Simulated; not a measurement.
These are the eigenvalues of the occupied orbitals of an atom or ion with whole-number occupations (eV). Calculated with a radial shooting solver on a logarithmic mesh with Libxc functionals: Dirac Kohn-Sham, PBE, spin-unpolarised, spherical densities, finite nucleus; Fermi nuclear charge, rms radius of each element as measured or else 0.836 A^(1/3) + 0.57 fm.

orbital  eigenvalue
1s1/2     -139034.0
2s1/2     -27080.12
2p1/2     -26232.84
2p3/2     -20684.29
3s1/2     -7325.530
3p1/2     -6929.718
3p3/2     -5626.333
3d3/2     -5001.347
3d5/2     -4749.006
4s1/2     -2265.400
4p1/2     -2081.221
4p3/2     -1727.255
4d3/2     -1435.669
4d5/2     -1372.275
4f5/2     -989.0733
4f7/2     -971.4505
5s1/2     -842.0651
5p1/2     -764.8664
5p3/2     -667.8870
5d3/2     -551.1102
5d5/2     -535.2086
6s1/2     -415.3929

Which element is it, and in what charge state? The configuration may be excited. Open shells, if any, fill j = l - 1/2 first.

Answer. Z = 99, einsteinium, charge +20: Es20+ in [Xe] 4f14 5d10 6s1. The list shows which subshells hold electrons but not how many an open one holds; the 1s level, -5109.4 hartree, gives Z - s = 101.1 by -(Z - s)^2/2, which with screening and relativity narrows Z to a few neighbours, and the depths of the outer levels then fix element, charge and occupations together.

Time and hardware: the run behind this took 0.08 s on one thread (processor not recorded).
